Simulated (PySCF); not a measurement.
## Spinor energies of Rf⁶⁴⁺ (rutherfordium, charge +64)

Start: [Kr] 4d4; 4d3/2 filled at m_j = -3/2, -1/2, +1/2, +3/2. Calculated with PySCF 2.14 in an even-tempered Gaussian basis (15 s from 12 bohr⁻², ratio 2.8; 14 p from 16 bohr⁻², ratio 2.8; 9 d from 16 bohr⁻², ratio 2.8; 3 f from 59 bohr⁻², ratio 3): generalised Hartree-Fock with the X2C-1e Hamiltonian and a Gaussian nucleus; one run each with spin-orbit coupling (SO) switched off, then screened by Boettger's factors.

```json
{"spinor shell": "1s1/2", "electrons": "2", "ε, spin-free (eV)": "-161818.0", "ε, screened SO (eV)": "-161625.5", "weight of nominal j (screened SO)": "1.000", "rms radius, screened SO (bohr)": "0.0125"}
{"spinor shell": "2s1/2", "electrons": "2", "ε, spin-free (eV)": "-35093.3", "ε, screened SO (eV)": "-35025.0", "weight of nominal j (screened SO)": "1.000", "rms radius, screened SO (bohr)": "0.0508"}
{"spinor shell": "2p1/2", "electrons": "2", "ε, spin-free (eV)": "-28594.9", "ε, screened SO (eV)": "-34042.4", "weight of nominal j (screened SO)": "1.000", "rms radius, screened SO (bohr)": "0.0420"}
{"spinor shell": "2p3/2", "electrons": "4", "ε, spin-free (eV)": "-28594.9", "ε, screened SO (eV)": "-26850.9", "weight of nominal j (screened SO)": "1.000", "rms radius, screened SO (bohr)": "0.0532"}
{"spinor shell": "3s1/2", "electrons": "2", "ε, spin-free (eV)": "-12019.5", "ε, screened SO (eV)": "-11992.7", "weight of nominal j (screened SO)": "1.000", "rms radius, screened SO (bohr)": "0.129"}
{"spinor shell": "3p1/2", "electrons": "2", "ε, spin-free (eV)": "-10222.7", "ε, screened SO (eV)": "-11551.4", "weight of nominal j (screened SO)": "1.000", "rms radius, screened SO (bohr)": "0.122"}
{"spinor shell": "3p3/2", "electrons": "4", "ε, spin-free (eV)": "-10222.7", "ε, screened SO (eV)": "-9771.7", "weight of nominal j (screened SO)": "1.000", "rms radius, screened SO (bohr)": "0.143"}
{"spinor shell": "3d3/2", "electrons": "4", "ε, spin-free (eV)": "-8937.9", "ε, screened SO (eV)": "-9132.0", "weight of nominal j (screened SO)": "1.000", "rms radius, screened SO (bohr)": "0.122"}
{"spinor shell": "3d5/2", "electrons": "6", "ε, spin-free (eV)": "-8937.9", "ε, screened SO (eV)": "-8786.0", "weight of nominal j (screened SO)": "1.000", "rms radius, screened SO (bohr)": "0.128"}
{"spinor shell": "4s1/2", "electrons": "2", "ε, spin-free (eV)": "-5562.8", "ε, screened SO (eV)": "-5552.3", "weight of nominal j (screened SO)": "1.000", "rms radius, screened SO (bohr)": "0.270"}
{"spinor shell": "4p1/2", "electrons": "2", "ε, spin-free (eV)": "-4918.4", "ε, screened SO (eV)": "-5374.7", "weight of nominal j (screened SO)": "1.000", "rms radius, screened SO (bohr)": "0.264"}
{"spinor shell": "4p3/2", "electrons": "4", "ε, spin-free (eV)": "-4918.4", "ε, screened SO (eV)": "-4758.6", "weight of nominal j (screened SO)": "1.000", "rms radius, screened SO (bohr)": "0.295"}
{"spinor shell": "4d3/2", "electrons": "4", "ε, spin-free (eV)": "-4435.0", "ε, screened SO (eV)": "-4490.6", "weight of nominal j (screened SO)": "1.000", "rms radius, screened SO (bohr)": "0.280"}
```

| quantity | spin-free | screened SO |
| --- | --- | --- |
| E (hartree) | -35009.73600 | -35226.21690 |
| M_J | 0 | 0 |
| ⟨J²⟩ | 4.000 | 0.000 |
| ⟨L²⟩ | 6.000 | 2.798 |
| ⟨S²⟩ | 6.000 | 2.798 |

Breit and QED terms are absent; they matter most for the inner s and p1/2 levels.

Densities and radii are taken from the X2C orbitals without a picture-change correction, which distorts them close to the nucleus.

Without spin-orbit coupling the j labels of p, d and f shells carry no meaning; the spin-free column gives the mean over the occupied spinors of each nl shell, and its ⟨J²⟩ belongs to a mixture of degenerate components.

Time and hardware: of two timed runs behind this, the shorter took 7.1 s of wall time and the longer 15 s, on one thread of Intel Xeon Platinum 8375C. The hosts were shared, so the times are rough. Work shared with other runs, such as the integrals, isn't counted.
